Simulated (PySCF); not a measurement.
PySCF job for Si(Br)(OH)(OEt)2 (C4H11BrO3Si), SMILES CCO[Si](O)(Br)OCC, HF/def2-SVP. Coordinates come from a B3LYP-D3(BJ)/def2-SVP optimisation. The values are those of a single conformer.

```python
import numpy as np
from pyscf import gto, scf, dft, lo
from pyscf.data import radii
from pyscf.prop.polarizability import rks as pol

mol = gto.M(
    atom='''
    C    -2.68933008   -2.39388110   -0.79560514
    C    -2.26119826   -1.01602587   -0.33220992
    O    -0.93996402   -0.75805428   -0.79727987
    Si   -0.04248419    0.57744503   -0.49285340
    O    -0.81416204    1.89016187   -1.10855724
    Br    0.17788866    0.79381554    1.73855126
    O     1.44728081    0.44090452   -1.15105744
    C     2.46888197   -0.49056254   -0.80835958
    C     2.21804030   -1.85568417   -1.42702329
    H    -2.66277004   -2.45712243   -1.89428694
    H    -3.71425859   -2.61229395   -0.45657970
    H    -2.01587632   -3.16490531   -0.39023251
    H    -2.94549404   -0.24236646   -0.72351928
    H    -2.28451430   -0.95132772    0.77079846
    H    -0.40319199    2.75249328   -0.97612316
    H     2.55037446   -0.56853976    0.29093908
    H     3.41602130   -0.06513236   -1.17674469
    H     1.27908344   -2.28926487   -1.05160107
    H     2.14063701   -1.77393597   -2.52211441
    H     3.04506326   -2.54255400   -1.18553787
    ''',
    basis='def2-SVP',
    charge=0,
    spin=0,
    max_memory=1600,
    verbose=4,
)
mf = scf.RHF(mol).density_fit(auxbasis='def2-universal-jkfit')
mf.conv_tol = 1e-10
mf.max_cycle = 100
mf.kernel()
mf.analyze()

# [left out here: the lines that compute and print the populations, bond orders, multipoles, ESP charges and polarizability]
```

Output:

```
[...]
MO #161 energy= 2.44002626552697   occ= 0
MO #162 energy= 2.47945705761884   occ= 0
MO #163 energy= 2.4822160325517    occ= 0
MO #164 energy= 2.51367654979893   occ= 0
MO #165 energy= 2.53932788975012   occ= 0
MO #166 energy= 2.66022923713162   occ= 0
MO #167 energy= 2.67035179943563   occ= 0
MO #168 energy= 2.72049043988228   occ= 0
MO #169 energy= 2.73494808150672   occ= 0
MO #170 energy= 2.80375736034466   occ= 0
MO #171 energy= 2.82374331717548   occ= 0
MO #172 energy= 2.85657311078864   occ= 0
MO #173 energy= 2.86630489628914   occ= 0
MO #174 energy= 3.00120561526468   occ= 0
MO #175 energy= 3.01300040150144   occ= 0
MO #176 energy= 3.0219487442039    occ= 0
MO #177 energy= 3.05661992278317   occ= 0
MO #178 energy= 3.07111665428371   occ= 0
MO #179 energy= 3.10356384268384   occ= 0
MO #180 energy= 3.1125302876943    occ= 0
MO #181 energy= 3.16059651398615   occ= 0
MO #182 energy= 3.23041513661337   occ= 0
MO #183 energy= 3.26176439375597   occ= 0
MO #184 energy= 3.26983525051969   occ= 0
MO #185 energy= 3.28221467836365   occ= 0
MO #186 energy= 3.29258761816653   occ= 0
MO #187 energy= 3.29637541930551   occ= 0
MO #188 energy= 3.30641107761208   occ= 0
MO #189 energy= 3.33056522736241   occ= 0
MO #190 energy= 3.37328626682807   occ= 0
MO #191 energy= 3.42328922808458   occ= 0
MO #192 energy= 3.43328020025074   occ= 0
MO #193 energy= 3.47787873208116   occ= 0
MO #194 energy= 3.63081593713291   occ= 0
MO #195 energy= 3.65934804043938   occ= 0
MO #196 energy= 3.75781746784092   occ= 0
MO #197 energy= 3.76286242190879   occ= 0
MO #198 energy= 3.91621844779235   occ= 0
MO #199 energy= 3.92601999783931   occ= 0
MO #200 energy= 3.99977414546203   occ= 0
MO #201 energy= 4.01766751111277   occ= 0
MO #202 energy= 4.0840651016059    occ= 0
MO #203 energy= 4.17006505935934   occ= 0
 ** Mulliken pop on meta-lowdin orthogonal AOs  **
 ** Mulliken pop  **
pop of  0 C 1s            1.99996
pop of  0 C 2s            1.00468
pop of  0 C 3s            0.00335
pop of  0 C 2px           1.08314
pop of  0 C 2py           1.02653
pop of  0 C 2pz           1.09177
pop of  0 C 3px           0.00379
pop of  0 C 3py           0.00363
pop of  0 C 3pz           0.00274
pop of  0 C 3dxy          0.00130
pop of  0 C 3dyz          0.00083
pop of  0 C 3dz^2         0.00223
pop of  0 C 3dxz          0.00093
pop of  0 C 3dx2-y2       0.00177
pop of  1 C 1s            1.99996
pop of  1 C 2s            0.96940
pop of  1 C 3s            0.00421
pop of  1 C 2px           0.77376
pop of  1 C 2py           1.04788
pop of  1 C 2pz           1.05220
pop of  1 C 3px           0.00551
pop of  1 C 3py           0.00359
pop of  1 C 3pz           0.00493
pop of  1 C 3dxy          0.00277
pop of  1 C 3dyz          0.00104
pop of  1 C 3dz^2         0.00339
pop of  1 C 3dxz          0.00215
pop of  1 C 3dx2-y2       0.00321
pop of  2 O 1s            1.99997
pop of  2 O 2s            1.59943
pop of  2 O 3s            0.00303
pop of  2 O 2px           1.48099
pop of  2 O 2py           1.75700
pop of  2 O 2pz           1.83671
pop of  2 O 3px           0.00233
pop of  2 O 3py           0.00472
pop of  2 O 3pz           0.00575
pop of  2 O 3dxy          0.00115
pop of  2 O 3dyz          0.00122
pop of  2 O 3dz^2         0.00092
pop of  2 O 3dxz          0.00098
pop of  2 O 3dx2-y2       0.00176
pop of  3 Si 1s           1.99999
pop of  3 Si 2s           1.99984
pop of  3 Si 3s           0.74144
pop of  3 Si 4s           0.00995
pop of  3 Si 2px          1.99998
pop of  3 Si 2py          1.99998
pop of  3 Si 2pz          1.99998
pop of  3 Si 3px          0.50071
pop of  3 Si 3py          0.49927
pop of  3 Si 3pz          0.56142
pop of  3 Si 4px          0.01255
pop of  3 Si 4py          0.01180
pop of  3 Si 4pz          0.01471
pop of  3 Si 3dxy         0.02072
pop of  3 Si 3dyz         0.01600
pop of  3 Si 3dz^2        0.02580
pop of  3 Si 3dxz         0.01417
pop of  3 Si 3dx2-y2      0.01821
pop of  4 O 1s            1.99997
pop of  4 O 2s            1.61219
pop of  4 O 3s            0.00313
pop of  4 O 2px           1.81059
pop of  4 O 2py           1.43619
pop of  4 O 2pz           1.87072
pop of  4 O 3px           0.00328
pop of  4 O 3py           0.00279
pop of  4 O 3pz           0.00411
pop of  4 O 3dxy          0.00324
pop of  4 O 3dyz          0.00108
pop of  4 O 3dz^2         0.00149
pop of  4 O 3dxz          0.00161
pop of  4 O 3dx2-y2       0.00085
pop of  5 Br 1s           2.00000
pop of  5 Br 2s           1.99995
pop of  5 Br 3s           1.99884
pop of  5 Br 4s           1.90024
pop of  5 Br 5s           0.00254
pop of  5 Br 2px          1.99999
pop of  5 Br 2py          1.99999
pop of  5 Br 2pz          1.99999
pop of  5 Br 3px          1.99995
pop of  5 Br 3py          1.99995
pop of  5 Br 3pz          1.99990
pop of  5 Br 4px          1.94058
pop of  5 Br 4py          1.94089
pop of  5 Br 4pz          1.54134
pop of  5 Br 5px          0.00097
pop of  5 Br 5py          0.00095
pop of  5 Br 5pz          0.00109
pop of  5 Br 3dxy         1.99999
pop of  5 Br 3dyz         2.00000
pop of  5 Br 3dz^2        1.99999
pop of  5 Br 3dxz         2.00000
pop of  5 Br 3dx2-y2      1.99999
pop of  5 Br 4dxy         0.00014
pop of  5 Br 4dyz         0.00273
pop of  5 Br 4dz^2        0.01218
pop of  5 Br 4dxz         0.00272
pop of  5 Br 4dx2-y2      0.00011
pop of  5 Br 5dxy         0.00001
pop of  5 Br 5dyz         0.00003
pop of  5 Br 5dz^2        0.00004
pop of  5 Br 5dxz         0.00003
pop of  5 Br 5dx2-y2      0.00001
pop of  6 O 1s            1.99997
pop of  6 O 2s            1.59442
pop of  6 O 3s            0.00254
pop of  6 O 2px           1.52485
pop of  6 O 2py           1.71722
pop of  6 O 2pz           1.83387
pop of  6 O 3px           0.00220
pop of  6 O 3py           0.00498
pop of  6 O 3pz           0.00566
pop of  6 O 3dxy          0.00113
pop of  6 O 3dyz          0.00099
pop of  6 O 3dz^2         0.00091
pop of  6 O 3dxz          0.00192
pop of  6 O 3dx2-y2       0.00114
pop of  7 C 1s            1.99996
pop of  7 C 2s            0.96965
pop of  7 C 3s            0.00409
pop of  7 C 2px           0.90206
pop of  7 C 2py           0.90444
pop of  7 C 2pz           1.06680
pop of  7 C 3px           0.00376
pop of  7 C 3py           0.00634
pop of  7 C 3pz           0.00490
pop of  7 C 3dxy          0.00380
pop of  7 C 3dyz          0.00153
pop of  7 C 3dz^2         0.00335
pop of  7 C 3dxz          0.00145
pop of  7 C 3dx2-y2       0.00259
pop of  8 C 1s            1.99996
pop of  8 C 2s            1.00695
pop of  8 C 3s            0.00319
pop of  8 C 2px           1.09686
pop of  8 C 2py           1.02781
pop of  8 C 2pz           1.08737
pop of  8 C 3px           0.00307
pop of  8 C 3py           0.00378
pop of  8 C 3pz           0.00258
pop of  8 C 3dxy          0.00167
pop of  8 C 3dyz          0.00106
pop of  8 C 3dz^2         0.00215
pop of  8 C 3dxz          0.00081
pop of  8 C 3dx2-y2       0.00141
pop of  9 H 1s            0.90529
pop of  9 H 2s            0.00836
pop of  9 H 2px           0.00002
pop of  9 H 2py           0.00003
pop of  9 H 2pz           0.00173
pop of  10 H 1s           0.91163
pop of  10 H 2s           0.00717
pop of  10 H 2px          0.00154
pop of  10 H 2py          0.00017
pop of  10 H 2pz          0.00015
pop of  11 H 1s           0.90834
pop of  11 H 2s           0.00811
pop of  11 H 2px          0.00066
pop of  11 H 2py          0.00093
pop of  11 H 2pz          0.00019
pop of  12 H 1s           0.91370
pop of  12 H 2s           0.00923
pop of  12 H 2px          0.00087
pop of  12 H 2py          0.00114
pop of  12 H 2pz          0.00031
pop of  13 H 1s           0.91695
pop of  13 H 2s           0.00906
pop of  13 H 2px          0.00015
pop of  13 H 2py          0.00007
pop of  13 H 2pz          0.00211
pop of  14 H 1s           0.63571
pop of  14 H 2s           0.01335
pop of  14 H 2px          0.00126
pop of  14 H 2py          0.00251
pop of  14 H 2pz          0.00131
pop of  15 H 1s           0.91789
pop of  15 H 2s           0.00907
pop of  15 H 2px          0.00016
pop of  15 H 2py          0.00009
pop of  15 H 2pz          0.00211
pop of  16 H 1s           0.90415
pop of  16 H 2s           0.00956
pop of  16 H 2px          0.00145
pop of  16 H 2py          0.00051
pop of  16 H 2pz          0.00026
pop of  17 H 1s           0.89989
pop of  17 H 2s           0.00866
pop of  17 H 2px          0.00143
pop of  17 H 2py          0.00037
pop of  17 H 2pz          0.00015
pop of  18 H 1s           0.90592
pop of  18 H 2s           0.00830
pop of  18 H 2px          0.00004
pop of  18 H 2py          0.00002
pop of  18 H 2pz          0.00172
pop of  19 H 1s           0.91251
pop of  19 H 2s           0.00718
pop of  19 H 2px          0.00090
pop of  19 H 2py          0.00089
pop of  19 H 2pz          0.00008
 [note: PySCF takes these on meta-Lowdin orbitals]
 ** Mulliken atomic charges  **
charge of    0C =     -0.22665
charge of    1C =      0.12600
charge of    2O =     -0.69595
charge of    3Si =      1.55347
charge of    4O =     -0.75123
charge of    5Br =     -0.34511
charge of    6O =     -0.69179
charge of    7C =      0.12529
charge of    8C =     -0.23867
charge of    9H =      0.08456
charge of   10H =      0.07934
charge of   11H =      0.08176
charge of   12H =      0.07476
charge of   13H =      0.07167
charge of   14H =      0.34586
charge of   15H =      0.07068
charge of   16H =      0.08407
charge of   17H =      0.08950
charge of   18H =      0.08400
charge of   19H =      0.07845
Dipole moment(X, Y, Z, Debye):  0.19123, -0.35752,  0.04846
Mulliken charges [-0.0706  0.2465 -0.7163  1.4357 -0.5338 -0.4367 -0.7056  0.245  -0.091
  0.0468  0.0336  0.0421  0.0375  0.0328  0.2297  0.0344  0.0347  0.0536
  0.047   0.0345] spin [0. 0. 0. 0. 0. 0. 0. 0. 0. 0. 0. 0. 0. 0. 0. 0. 0. 0. 0. 0.]
lowdin charges [-0.0445  0.1322 -0.3364  0.651  -0.2602 -0.1609 -0.3352  0.1326 -0.0523
  0.0242  0.0222  0.0222  0.0109  0.0045  0.1034  0.0031  0.014   0.0236
  0.0241  0.0215] spin [0. 0. 0. 0. 0. 0. 0. 0. 0. 0. 0. 0. 0. 0. 0. 0. 0. 0. 0. 0.]
meta_lowdin charges [-0.2266  0.126  -0.696   1.5535 -0.7512 -0.3451 -0.6918  0.1253 -0.2387
  0.0846  0.0793  0.0818  0.0748  0.0717  0.3459  0.0707  0.0841  0.0895
  0.084   0.0785] spin [0. 0. 0. 0. 0. 0. 0. 0. 0. 0. 0. 0. 0. 0. 0. 0. 0. 0. 0. 0.]
IAO charges [-0.3401  0.0435 -0.7212  1.6669 -0.8198 -0.3445 -0.7172  0.0424 -0.3532
  0.123   0.1159  0.1198  0.1101  0.1066  0.3752  0.1052  0.1226  0.1269
  0.1224  0.1155] spin [0. 0. 0. 0. 0. 0. 0. 0. 0. 0. 0. 0. 0. 0. 0. 0. 0. 0. 0. 0.]
bond order C1-C2: Mayer 1.053, Wiberg (Lowdin) 1.074
bond order C2-O3: Mayer 0.817, Wiberg (Lowdin) 1.081
bond order O3-Si4: Mayer 0.993, Wiberg (Lowdin) 1.230
bond order Si4-O5: Mayer 1.062, Wiberg (Lowdin) 1.257
bond order Si4-Br6: Mayer 0.861, Wiberg (Lowdin) 1.162
bond order Si4-O7: Mayer 1.019, Wiberg (Lowdin) 1.249
bond order O7-C8: Mayer 0.811, Wiberg (Lowdin) 1.085
bond order C8-C9: Mayer 1.041, Wiberg (Lowdin) 1.073
bond order C1-H10: Mayer 0.984, Wiberg (Lowdin) 0.964
bond order C1-H11: Mayer 0.979, Wiberg (Lowdin) 0.961
bond order C1-H12: Mayer 0.984, Wiberg (Lowdin) 0.964
bond order C2-H13: Mayer 0.976, Wiberg (Lowdin) 0.951
bond order C2-H14: Mayer 0.975, Wiberg (Lowdin) 0.950
bond order O5-H15: Mayer 0.945, Wiberg (Lowdin) 1.122
bond order C8-H16: Mayer 0.981, Wiberg (Lowdin) 0.949
bond order C8-H17: Mayer 0.979, Wiberg (Lowdin) 0.953
bond order C9-H18: Mayer 0.981, Wiberg (Lowdin) 0.961
bond order C9-H19: Mayer 0.980, Wiberg (Lowdin) 0.964
bond order C9-H20: Mayer 0.981, Wiberg (Lowdin) 0.960
dipole / D [ 0.1912 -0.3575  0.0485] traceless quadrupole (Buckingham) / D A [[  6.2682   1.2384  -2.0706]
 [  1.2384   4.7919  -0.918 ]
 [ -2.0706  -0.918  -11.0601]]
ESP charges [-0.4538  0.2409 -0.2404  0.6109 -0.6619 -0.2082 -0.4101  0.2166 -0.2056
  0.1146  0.1227  0.1229  0.0545  0.0106  0.4608  0.0192  0.0318  0.0393
  0.075   0.0603]
Isotropic polarizability 79.6526723211
Polarizability anisotropy 4.83752041764
 [note: in bohr^3. PySCF takes this anisotropy from the diagonal elements only, so it depends on the axes; the off-diagonal elements (xy 1.15, xz -0.03, yz 4.45) make the rotation-invariant anisotropy larger]
```

The calculation finished and met its thresholds.
